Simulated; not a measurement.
C2H6NSi, SMILES `C=C[N+][SiH3]` (charge 1, multiplicity 3).

Cartesian coordinates (Å):
SMILES: [N+]([SiH3])C=C
```xyz
10

C     -1.9840     0.7048     0.1872
C     -0.9145    -0.0351     0.7104
N      0.2292    -0.1481     0.1523
Si     1.8929    -0.4350    -0.4513
H     -2.9168     0.7427     0.7310
H     -1.8867     1.2355    -0.7497
H     -1.0382    -0.5658     1.6634
H      2.4854     0.9077    -0.5229
H      1.6962    -1.1147    -1.7390
H      2.4367    -1.2919     0.6212
```
Charge +1, spin multiplicity 3.

### Question
Give the CASSCF energy and the corrected energy for frozen-core SC-NEVPT2@CASSCF(2e,2o)/cc-pVTZ // B3LYP-D3(BJ)/def2-TZVP run with an electronic-structure code.

### Answer

| Quantity | Result |
|---|---|
| CASSCF energy | -422.3555 Ha |
| corrected energy | -422.9378 Ha |
